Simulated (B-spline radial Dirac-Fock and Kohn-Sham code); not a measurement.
In the model described below, an M2 (3p1/2) vacancy in curium as Cm⁵⁺ in the configuration [Rn] 5f5, inside a Watson sphere of charge -5 and radius 2.7 Å (a model of the Madelung potential; inside it an electron's potential energy is raised by 26.7 eV), lives for 0.043 fs, which corresponds to a natural width of 15.4 eV. Out of 1000 such holes, about 10 decay by emitting a photon, 869 by a Coster-Kronig transition that moves the hole within the M shell, and the rest by ordinary Auger emission. The strongest X-ray line is M2-N4 at 5022.9 eV, with 49 % of the radiative rate. The strongest electron group is M2-M4N7 near 1146 eV, with 28 % of the non-radiative rate. The Coster-Kronig yields by final subshell (the deeper hole where both stay in the shell) are M3 0.106, M4 0.653, M5 0.111. Independent-particle models tend to overestimate Coster-Kronig rates.

The run's input, task.json:

```json
{"items": [{
  "Z": 96,
  "q": 5,
  "cfg": [[1, 0, 2], [2, 0, 2], [2, 1, 6], [3, 0, 2], [3, 1, 6], [3, 2, 10], [4, 0, 2], [4, 1, 6], [4, 2, 10], [4, 3, 14], [5, 0, 2], [5, 1, 6], [5, 2, 10], [5, 3, 5], [6, 0, 2], [6, 1, 6]],
  "A": 247,
  "rrms": 5.8153,
  "watson": [-5, 2.7],
  "do": ["binding", "quiet", "decay"],
  "holes": ["K", "L1", "L2", "L3", "M1", "M2", "M3", "M4", "M5", "N1", "N2", "N3", "N4", "N5", "N6", "N7"]
}]}
```

Command: `python xray_run.py task.json out`

The computed values come from a radial B-spline solver: independent-particle rates on relativistic LDA orbitals of the hole state (multipoles up to L = 3, Coulomb Auger matrix elements, transition energies from Dirac-Fock).
